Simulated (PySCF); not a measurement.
C₃H₇FTe.
Numbering: `[CH3:1][Te:2][C@H:3]([CH3:4])[F:5]` (hydrogens: H6, H7, H8 on C1; H9 on C3; H10, H11, H12 on C4)

Method used: PySCF, PBE0-D3(BJ)/def2-SVP geometry optimisation, gas phase, def2 core potentials past Kr.

**Question.** Give the optimised bond lengths and angles.

**Answer.** 
```tsv
bond	length (pm)
C1–Te2	215.1
Te2–C3	218.1
C3–C4	150.5
C3–F5	137.2
C1–H6, C1–H7, C1–H8	109.7
C3–H9	110.2
C4–H10, C4–H11, C4–H12	110.0
```

Bonds in one row agree within 1 pm and their mean is given. A selection of angles:
```tsv
angle	degrees
Te2–C1–H6	110.6
Te2–C1–H7	108.1
H6–C1–H7	110.0
H6–C1–H8	111.0
C1–Te2–C3	91.6
Te2–C3–C4	111.7
Te2–C3–F5	109.3
Te2–C3–H9	106.2
C4–C3–F5	110.1
C4–C3–H9	111.8
F5–C3–H9	107.5
C3–C4–H10	110.7
C3–C4–H11	109.5
H10–C4–H11	108.4
H10–C4–H12	108.9
```

Torsions: C1–Te2–C3–C4 178° (antiperiplanar).

Of the pairs four or more bonds apart, F5···H8 is among the closest relative to their van der Waals radii: 2.67 Å, 100 % of the sum of Bondi's values. Te2 (tellurium bonded to 2 C) is bent (angle 91.6°). The 2 C–Te bonds span 2.151 Å (C1–Te2, drawn single) to 2.181 Å (Te2–C3, drawn single), a spread of 0.030 Å.

Point group: C1 (no symmetry element, even within 0.4 Å). PBE0-D3(BJ)/def2-SVP frequencies: not computed here. The numbers are those of one conformer.

Run time: the PBE0-D3(BJ)/def2-SVP geometry optimisation behind this (12 atoms in its input) took 41 s (wall time) on one thread of Arm Neoverse V2, with a peak memory of 0.48 GiB. The host was shared with other jobs.
